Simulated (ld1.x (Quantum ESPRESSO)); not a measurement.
plutonium PAW: all-electron and pseudo phase curves

ld1.x (Quantum ESPRESSO) 7.5 input, shortened:

```
&input
   title='Pu', zed=94., rel=1, dft='PZ', iswitch=3,
   config='[Rn] 5f6 6d0 7s1 7p0'
 /
 &inputp
   pseudotype=3, lpaw=.true., tm=.true., lloc=-1, rcloc=2.05,
   nlcc=.true., rcore=0.95,
   which_augfun='BESSEL', rmatch_augfun=1.15
 /
8
6S  1  0   2.00   0.00  1.95  2.35  0.0
7S  2  0   1.00   0.00  1.95  2.35  0.0
6P  2  1   6.00   0.00  2.80  3.30  0.0
7P  3  1   0.00   0.00  2.80  3.30  0.0
6D  3  2   0.00   0.00  3.30  3.80  0.0
6D  3  2   0.00   1.25  3.30  3.80  0.0
5F  4  3   6.00   0.00  1.15  1.40  0.0
5F  4  3   0.00   3.55  1.15  1.40  0.0
 &test
   configts(1)='5f6 6s2 6p6 6d0 7s1 7p0'
 /
```

The phase is arctan(r·u′/u) with u = r·R(r), unwrapped; energies in Ry, scanned from -6 to 5 Ry. A pole is an energy at which the radial function vanishes at the test radius. The pseudo phase is shifted by a multiple of π to meet the all-electron one at the reference energy, and phase errors are pseudo minus all-electron; the curves can meet again beyond the range given. Levels narrower than the energy grid can be missing from the lists of poles.

Problem. For each channel, where are the poles, and over which energies does the pseudopotential scatter like the atom?

Solution.

```
channel  radius (bohr)  reference energy (Ry)  poles, all-electron             poles, pseudo  unbroken range about the reference energy with phases within 0.05 rad  phase error 1 Ry above the reference energy (rad)
      s           4.11                  -0.68          -0.03, 3.69               -0.03, 3.65                                                              below 4.8                                             +0.000
      p           4.11                  -0.38    -2.10, 0.91, 5.00  -2.28, -2.10, 0.72, 4.34                                                            -2.1 to 0.9                                             -0.035
      d           4.11                  -0.52          -0.26, 2.48         -0.26, 2.35, 4.83                                                              below 2.8                                             -0.008
      f           4.11                  -0.61    -0.59, 1.53, 4.85         -0.59, 1.53, 4.85                                                        the whole range                                             +0.001
```

The ghost test of this file was not conclusive. Its overlap operator is not positive definite in a basis up to 400 Ry (lowest eigenvalue p -0.31), so the file is unfit for use: the generalised eigenproblem breaks down once the basis is large enough, and its test numbers describe a broken file.

Phases in the f channel:

| E (Ry) | all-electron | pseudo |
| --- | --- | --- |
| -6.00 | 1.471 | 1.471 |
| -5.74 | 1.469 | 1.469 |
| -5.48 | 1.466 | 1.466 |
| -5.22 | 1.464 | 1.464 |
| -4.96 | 1.461 | 1.461 |
| -4.70 | 1.458 | 1.458 |
| -4.44 | 1.454 | 1.454 |
| -4.18 | 1.451 | 1.451 |
| -3.92 | 1.447 | 1.447 |
| -3.66 | 1.442 | 1.442 |
| -3.40 | 1.438 | 1.438 |
| -3.14 | 1.432 | 1.432 |
| -2.88 | 1.426 | 1.426 |
| -2.62 | 1.419 | 1.419 |
| -2.36 | 1.410 | 1.410 |
| -2.10 | 1.401 | 1.401 |
| -1.84 | 1.389 | 1.389 |
| -1.58 | 1.373 | 1.373 |
| -1.32 | 1.354 | 1.354 |
| -1.06 | 1.325 | 1.325 |
| -0.80 | 1.265 | 1.265 |
| -0.54 | -1.762 | -1.762 |
| -0.28 | -1.910 | -1.910 |
| -0.02 | -2.055 | -2.055 |
| 0.24 | -2.416 | -2.416 |
| 0.50 | -3.523 | -3.522 |
| 0.76 | -4.297 | -4.297 |
| 1.02 | -4.535 | -4.535 |
| 1.28 | -4.645 | -4.645 |
| 1.54 | -4.714 | -4.714 |
| 1.80 | -4.770 | -4.770 |
| 2.06 | -4.827 | -4.827 |
| 2.32 | -4.903 | -4.903 |
| 2.58 | -5.040 | -5.039 |
| 2.84 | -5.448 | -5.447 |
| 3.10 | -6.881 | -6.880 |
| 3.36 | -7.491 | -7.490 |
| 3.62 | -7.657 | -7.657 |
| 3.88 | -7.733 | -7.733 |
| 4.14 | -7.779 | -7.779 |
| 4.40 | -7.812 | -7.812 |
| 4.66 | -7.838 | -7.837 |
| 4.92 | -7.860 | -7.860 |

The calculation behind this took 1.5 s of wall time on one thread (processor not recorded).
